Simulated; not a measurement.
`F[SiH2]O[SiH2]Cl` and `O[SiH2]F` differ in one atom or group.

PBE0-D4/def2-TZVP geometries, multiplicity 1. Each molecule was computed in one conformer, which needn't be the lowest.

```
                                      property  `F[SiH2]O[SiH2]Cl`
             HOMO energy (PBE/def2-TZVPP) / eV               -7.65
size of the dipole moment (PBE/def2-TZVPP) / D                1.26
       HOMO–LUMO gap (ωB97M-V/def2-TZVPP) / eV               13.18
zero-point energy (PBE0-D4/def2-TZVP) / kJ/mol               117.4
            HOMO energy (PBE0/def2-TZVPP) / eV               -9.04
           LUMO energy (B3LYP/def2-TZVPP) / eV               -0.04
```

(1) What does the change do to each property? (Best estimate.)

Answers

(1) The program gave:
```
                                      property  `O[SiH2]F`  shift
             HOMO energy (PBE/def2-TZVPP) / eV       -7.81  -0.16
size of the dipole moment (PBE/def2-TZVPP) / D        1.55   0.29
       HOMO–LUMO gap (ωB97M-V/def2-TZVPP) / eV       13.54   0.36
zero-point energy (PBE0-D4/def2-TZVP) / kJ/mol        89.8  -27.6
            HOMO energy (PBE0/def2-TZVPP) / eV       -9.32  -0.28
           LUMO energy (B3LYP/def2-TZVPP) / eV        0.03   0.07
```

With PBE0 the HOMO falls by 0.28 eV and the LUMO rises by 0.21 eV, so the gap widens by about 0.49 eV. PBE moves the HOMO by -0.16 eV and ωB97M-V by -0.35 eV. The zero-point energy changes by -27.6 kJ/mol with -9 modes. Dipoles are sizes alone; their direction can turn.

B3LYP here is the variant with VWN-RPA as its local correlation; programs differ in this.

Wall times of runs on species here (6 to 9 atoms): PBE0-D4/def2-TZVPP single point (2 runs), 1.4 to 5 s each; B97M-V/def2-TZVPP single point (2 runs), 4.7 to 12 s each; wB97M-V/def2-TZVPP single point (2 runs), 6 to 19 s each; PBE0-D4/def2-TZVP relaxation (2 runs), 12 s to 2.4 min each; PBE0-D4/def2-TZVP vibrational analysis (2 runs), 38 s to 3.2 min each. They ran on 2 to 4 threads of Arm Neoverse N1 (where recorded). Some hosts were shared, and the program was a development build.
